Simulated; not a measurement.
Valence configurations of Ac+ (all share [Rn]). Method: scalar-relativistic Kohn-Sham, PBE, spin-unpolarised, spherical densities, finite nucleus; Fermi nuclear charge, rms radius 5.6697 fm; computed with a radial shooting solver on a logarithmic mesh with Libxc functionals. Energies are relative to 7s2; eigenvalues in eV.

valence,E (eV),e(5f),e(6d),e(7p),e(7s)
7s2,0.000,-,-,-,-9.265
6d1 7s1,1.125,-,-7.451,-,-8.665
6d0.5 7s1.5,0.541,-,-7.833,-,-8.962
6d2,2.417,-,-6.725,-,-
6d1.5 7s0.5,1.751,-,-7.080,-,-8.376
5f1 7s1,3.522,-3.784,-,-,-8.208
7s1 7p1,3.748,-,-,-6.174,-9.952
7s1.5 7p0.5,1.866,-,-,-5.869,-9.619
5f0.5 7s1.5,1.517,-5.079,-,-,-8.692

NIST lists [Rn] 7s2 as the ground configuration; this level of theory agrees among the configurations tried. The energies are those of spherical spin-averaged densities, not of single terms.

Run times: 9 timed runs behind this took 0.16 to 0.18 s of wall time each (median 0.17 s), on one thread (processor not recorded).
